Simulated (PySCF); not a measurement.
An unknown is described by computed data only.

Formula: C5H10Si2.

- 13C NMR: chemical shifts (computed TMS as zero) by class: 157.1 (1 C), 147.4 (1 C), 146.6 (1 C), 130.4 (1 C), 20.4 (1 C) ppm [GIAO PBE0/pcSseg-1]
- NMR, other nuclei: isotropic shieldings of nuclei other than C and H, by class: 399 (1 Si), 466 (1 Si) ppm [GIAO PBE0/pcSseg-1]
- Triplet: lowest triplet excitation (Tamm–Dancoff): 3.15 eV [TDA CAM-B3LYP/def2-SVPD]
- Rotational structure: rotational constants A, B, C: 2.560, 1.365, 1.013 GHz [GFN2-xTB]
- Polarisability: 114.6 au [CAM-B3LYP/def2-SVPD]
- UV, first state: lowest singlet excitation: 5.51 eV (225 nm, f = 0.368) [TDDFT CAM-B3LYP/def2-SVPD]
- Dipole: 0.64 D [CAM-B3LYP/def2-SVPD]

Electronic properties: PySCF, gas phase, density fitting. Levels stand in brackets. Geometry: GFN2-xTB; no solvent, vibrations or thermal averaging. GFN2-xTB frequencies show an imaginary mode (22i cm⁻¹), so this geometry is no minimum at that level. NMR classes are plain means over equivalent atoms (diastereotopic ones count apart unless rotation or inversion swaps them), as if these changed places fast.

Problem. Give a SMILES that accounts for the data.

Solution. Numbering: `[CH2:1]=[C:2]1[CH:3]=[CH:4][CH2:5][Si@H:6]1[SiH3:7]`. Its formula, C5H10Si2, gives 3 degrees of unsaturation: 1 ring and 2 π bonds in the structure found. 5 carbons fall into 5 classes; from least to most shielded: fully substituted alkene carbon [C2] (157.1 ppm), alkene CH carbon [C3] (147.4 ppm), alkene CH carbon [C4] (146.6 ppm), terminal =CH2 carbon [C1] (130.4 ppm), ring sp3 carbon bound to silicon [C5] (20.4 ppm). The other shieldings belong to: 399 ppm, SiH silicon [Si6]; 466 ppm, SiH3 silicon [Si7]. The optimised geometry has point group C1 and is an asymmetric top. Structure: `C=C1C=CC[Si@H]1[SiH3]`. Computed isomers that give other values at the same levels: `CC#CC1[SiH2]C[SiH2]1` (13C chemical shifts (computed TMS as zero) by class: 84.7 (1 C), 80.6 (1 C), 6.6 (1 C), 5.4 (1 C), -7.8 (1 C) ppm); `[SiH3]CC1=CC=C[SiH2]1` (13C chemical shifts (computed TMS as zero) by class: 157.9 (1 C), 153.7 (1 C), 148.2 (1 C), 129.0 (1 C), 20.2 (1 C) ppm); `C#C[SiH2][C@H]([SiH3])C=C` (rotational constant A: 1.949 GHz; this holds for the one conformer computed). The assignments are read from this structure; whether some other isomer fits the data as well wasn't checked. The mirror image fits equally.

Wall times with 17 atoms in the input: PBE0/pcSseg-1 NMR shielding (3 runs), 26 to 48 s each; TDDFT B3LYP/def2-SVPD, 41 s; TDDFT CAM-B3LYP/def2-SVPD, 53 s. They ran on one thread of Arm Neoverse V2 (where recorded). This isn't a like-for-like benchmark. Some hosts were shared with other jobs, which can slow a run.
